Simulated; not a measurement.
`C[N](C)[Hf]([Cl])([Cl])[CH2][Si](C)(C)C`, relaxed with RKS PBE0-D4/def2-TZVP in the Gaussian-basis code of the program from a GFN2-xTB geometry. The force threshold is 0.005 eV/Å; the program also tests the step.

Charge 0, multiplicity 1. Hf takes the def2 core potential.

Start:

```xyz
28

C     1.335    2.576    1.294
N     0.001    2.066    1.005
C    -0.976    2.725    1.866
Hf   -0.098    0.111    1.396
Cl   -2.307   -0.502    1.870
Cl    0.637    0.132    3.621
C     1.307   -0.996    0.132
Si    0.121   -1.485   -1.258
C    -0.981   -2.893   -0.580
C     0.859   -1.967   -2.950
C    -0.965    0.094   -1.457
H     1.388    3.651    1.077
H     2.066    2.065    0.659
H     1.611    2.433    2.354
H    -0.759    2.557    2.939
H    -1.982    2.356    1.631
H    -0.968    3.810    1.692
H     1.757   -1.869    0.620
H     2.128   -0.372   -0.235
H    -1.332   -2.658    0.426
H    -0.445   -3.835   -0.532
H    -1.857   -3.052   -1.201
H     0.081   -2.218   -3.663
H     1.444   -1.157   -3.372
H     1.510   -2.830   -2.859
H    -1.725    0.140   -0.671
H    -0.356    0.998   -1.396
H    -1.491    0.123   -2.409
```

| step | energy (eV) | largest force (eV/Å) | largest move (Å) |
| --- | --- | --- | --- |
| 1 | -42208.3784 | 0.774 | 0.000 |
| 2 | -42208.7490 | 0.503 | 0.200 |
| 3 | -42208.9687 | 0.488 | 0.194 |
| 4 | -42209.0990 | 0.478 | 0.195 |
| 5 | -42209.2030 | 0.300 | 0.194 |
| 6 | -42209.2663 | 0.423 | 0.194 |
| 7 | -42209.3158 | 0.185 | 0.200 |
| 8 | -42209.3371 | 0.309 | 0.200 |
| 9 | -42209.3476 | 0.195 | 0.116 |
| 10 | -42209.3549 | 0.095 | 0.074 |
| 11 | -42209.3638 | 0.114 | 0.178 |
| 12 | -42209.3698 | 0.174 | 0.196 |
| 13 | -42209.3743 | 0.156 | 0.071 |
| 14 | -42209.3779 | 0.124 | 0.167 |
| 15 | -42209.3799 | 0.084 | 0.070 |
| 16 (rejected) | -42209.3794 | 0.159 | 0.046 |
| 17 | -42209.3812 | 0.033 | 0.022 |
| 18 | -42209.3815 | 0.012 | 0.021 |
| 19 | -42209.3820 | 0.054 | 0.050 |
| 20 | -42209.3822 | 0.043 | 0.036 |
| 21 | -42209.3823 | 0.013 | 0.019 |
| 22 | -42209.3823 | 0.007 | 0.007 |
| 23 | -42209.3823 | 0.010 | 0.004 |
| 24 | -42209.3823 | 0.006 | 0.008 |
| 25 | -42209.3823 | 0.004 | 0.007 |

End:

```xyz
28

C     1.403    2.450    1.366
N     0.138    1.799    1.624
C    -0.998    2.670    1.443
Hf    0.186   -0.131    2.134
Cl   -1.990   -0.965    2.505
Cl    1.767   -0.455    3.860
C     1.029   -1.083    0.350
Si   -0.077   -1.328   -1.145
C    -1.156   -2.838   -0.890
C     0.968   -1.568   -2.687
C    -1.165    0.184   -1.398
H     1.468    2.802    0.328
H     2.242    1.766    1.535
H     1.553    3.312    2.029
H    -0.944    3.537    2.114
H    -1.930    2.141    1.653
H    -1.050    3.045    0.413
H     1.448   -2.058    0.642
H     1.879   -0.457    0.040
H    -1.787   -2.735   -0.004
H    -0.547   -3.738   -0.768
H    -1.812   -2.995   -1.751
H     0.341   -1.729   -3.568
H     1.595   -0.693   -2.877
H     1.627   -2.434   -2.581
H    -1.877    0.312   -0.577
H    -0.566    1.096   -1.470
H    -1.745    0.093   -2.321
```

Run time 46 s (11 threads of an AMD EPYC 7R13 on a shared host and a whole NVIDIA H100 80 GB); peak host memory 1.4 GiB.
